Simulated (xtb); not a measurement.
xtb input (GFN1-xTB):

```bash
xtb mol.xyz --gfn 1 --sp --chrg 0 --uhf 0
```
mol.xyz:
```
2

Au    -0.00000000    -0.00000000    -0.01933333
H      0.00000000     0.00000000     1.52733346
```

End of the output:

```
         :::::::::::::::::::::::::::::::::::::::::::::::::::::
         ::                     SUMMARY                     ::
         :::::::::::::::::::::::::::::::::::::::::::::::::::::
         :: total energy              -4.447310058226 Eh    ::
         :: gradient norm              0.018774379768 Eh/a0 ::
         :: HOMO-LUMO gap              2.640249222103 eV    ::
         ::.................................................::
         :: SCC energy                -4.453637299700 Eh    ::
         :: -> electrostatic           0.034949178131 Eh    ::
         :: repulsion energy           0.006477705640 Eh    ::
         :: dispersion energy         -0.000150464166 Eh    ::
         :: halogen bond corr.         0.000000000000 Eh    ::
         :: add. restraining           0.000000000000 Eh    ::
         :: total charge              -0.000000000000 e     ::
         :::::::::::::::::::::::::::::::::::::::::::::::::::::

           -------------------------------------------------
          |                Property Printout                |
           -------------------------------------------------

    * Orbital Energies and Occupations

         #    Occupation            Energy/Eh            Energy/eV
      -------------------------------------------------------------
         1        2.0000           -0.4955594             -13.4849
         2        2.0000           -0.4480890             -12.1931
         3        2.0000           -0.4480890             -12.1931
         4        2.0000           -0.4480890             -12.1931
         5        2.0000           -0.4480890             -12.1931
         6        2.0000           -0.4215984             -11.4723 (HOMO)
         7                         -0.3245710              -8.8320 (LUMO)
         8                         -0.2439370              -6.6379
         9                         -0.2439370              -6.6379
        10                         -0.0578574              -1.5744
        11                          0.3134361               8.5290
      -------------------------------------------------------------
                  HL-Gap            0.0970274 Eh            2.6402 eV
             Fermi-level           -0.3730847 Eh          -10.1522 eV

  Mulliken/CM5 charges         n(s)   n(p)   n(d)
     1Au    0.12015  0.11343   0.938  0.150  9.792
     2H    -0.12015 -0.11343   1.120  0.000  0.000

Wiberg/Mayer (AO) data.
largest (>0.10) Wiberg bond orders for each atom

 ---------------------------------------------------------------------------
     #   Z sym  total        # sym  WBO       # sym  WBO       # sym  WBO
 ---------------------------------------------------------------------------
     1  79 Au   1.035 --     2 H    1.035
     2   1 H    1.035 --     1 Au   1.035
 ---------------------------------------------------------------------------
Note: The following floating-point exceptions are signalling: IEEE_DENORMAL
normal termination of xtb

Topologies differ in total number of bonds
Writing topology from bond orders to xtbtopo.mol

 dipole moment from electron density (au)
     X       Y       Z
   0.0000  -0.0000  -1.5962  total (Debye):    4.057

           -------------------------------------------------
          | TOTAL ENERGY               -4.447310058226 Eh   |
          | GRADIENT NORM               0.018774379768 Eh/α |
          | HOMO-LUMO GAP               2.640249222103 eV   |
           -------------------------------------------------

------------------------------------------------------------------------
------------------------------------------------------------------------
 total:
 SCF:
```
